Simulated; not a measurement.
CH2S, SMILES `C=S` (charge 0, multiplicity 3).

Cartesian coordinates (Å):
SMILES: C=S
```xyz
4

C     -0.1477     0.0113     0.1948
S      1.5129    -0.1334     0.4241
H     -0.5805     0.9808    -0.0156
H     -0.7616    -0.8772     0.1230
```
Charge 0, spin multiplicity 3.

Frozen-core energies in 6-31g from the program at a geometry from B3LYP-D3(BJ)/def2-TZVP; the HF reference has <S^2> = 2.01 and the T1 diagnostic is 0.022.

```tsv
level	energy (Ha)
HF	-436.42926
MP2	-436.53866
CCSD	-436.56120
```

### Question
Estimate the energies of CCSD(T), CCSDT, CCSDT(Q) and CCSDTQ, and give each level's difference from CCSDTQ.

### Answer

```tsv
level	energy (Ha)	difference from CCSDTQ (mHa)
MP2	-436.53866	25.77
CCSD	-436.56120	3.23
CCSD(T)	-436.56380	0.63
CCSDT	-436.56432	0.11
CCSDT(Q)	-436.56443	0.00
CCSDTQ	-436.56443	0.00
```
